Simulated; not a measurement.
Values are calculated unless marked as measured or tabulated.
All-electron atom: the cobalt ion Co+ in [Ar] 3d8 (the NIST ground configuration). Level of theory: non-relativistic Kohn-Sham, TPSS, spin-unpolarised, spherical densities, point nucleus; meta-GGA in the generalised Kohn-Sham scheme (a radial shooting solver on a logarithmic mesh with Libxc functionals).

Local quantities along the radius. ELF = 1/(1 + alpha^2) is the electron localisation function; alpha = (tau - tau_W)/tau_unif compares the Pauli kinetic energy density with that of the uniform gas; s = |grad rho|/(2 (3 pi^2)^(1/3) rho^(4/3)) is the reduced gradient; r v_xc is r times the local exchange-correlation potential (hartree bohr, multiplicative part alone); 4 pi r^2 rho is in e/bohr.

r (bohr),ELF,alpha,s,r v_xc,4 pi r^2 rho
0.003759,1.000,0.01673,0.3933,-0.2213,1.938
0.004974,1.000,0.01828,0.4018,-0.2394,3.178
0.006581,1.000,0.02056,0.4133,-0.2620,5.102
0.008708,0.999,0.02403,0.4289,-0.2900,7.964
0.01152,0.999,0.02955,0.4503,-0.3239,11.98
0.01524,0.998,0.03889,0.4797,-0.3638,17.18
0.02017,0.997,0.05596,0.5205,-0.4093,23.12
0.02669,0.992,0.09033,0.5767,-0.4592,28.66
0.03531,0.973,0.1680,0.6517,-0.5105,32.05
0.04672,0.884,0.3627,0.7374,-0.5545,31.82
0.06182,0.586,0.8403,0.7778,-0.5625,28.45
0.0818,0.301,1.526,0.6327,-0.5116,25.50
0.1082,0.346,1.374,0.3606,-0.6069,27.35
0.1432,0.644,0.7443,0.3005,-0.8179,33.51
0.1895,0.812,0.4818,0.4310,-0.9407,36.29
0.2507,0.751,0.5755,0.6448,-0.8717,29.36
0.3317,0.319,1.462,0.7662,-0.7651,18.30
0.4389,0.212,1.927,0.3417,-0.7807,14.57
0.5807,0.615,0.7906,0.2372,-1.044,17.84
0.7684,0.773,0.5414,0.4347,-1.181,17.69
1.017,0.689,0.6713,0.6770,-1.062,11.74
1.345,0.420,1.175,0.9718,-0.9205,5.612
1.78,0.165,2.248,1.318,-0.7197,2.204
2.355,0.061,3.920,1.818,-0.5300,0.7812
3.116,0.019,7.101,2.848,-0.4156,0.2331
4.123,0.004,16.36,5.378,-0.3654,0.04935
5.455,0.000,55.74,12.84,-0.2336,0.005914
7.217,0.000,325.4,40.44,-0.1002,0.0003167

On this mesh the ELF has minima near r = 0.094, 0.38 bohr, which separate the shells, and maxima near 0.22 (0.82), 0.77 (0.77).

Self-consistent cycle (total energy in hartree, residual of the potential): 1: -1380.100750, 4e+00; 2: -1381.956505, 2e+00; 3: -1382.384328, 8e-01; 4: -1382.192712, 1e+00; 5: -1382.396418, 4e-01; 6: -1382.444806, 4e-03; 7: -1382.444306, 4e-02; 8: -1382.444820, 1e-03; 9: -1382.444820, 6e-04; 10: -1382.444821, 6e-05; 11: -1382.444821, 1e-05; 12: -1382.444821, 3e-07.

Time and hardware: the calculation behind this took 0.13 s (wall time) on one thread of Arm Neoverse N1. The host was shared, so the time is rough.
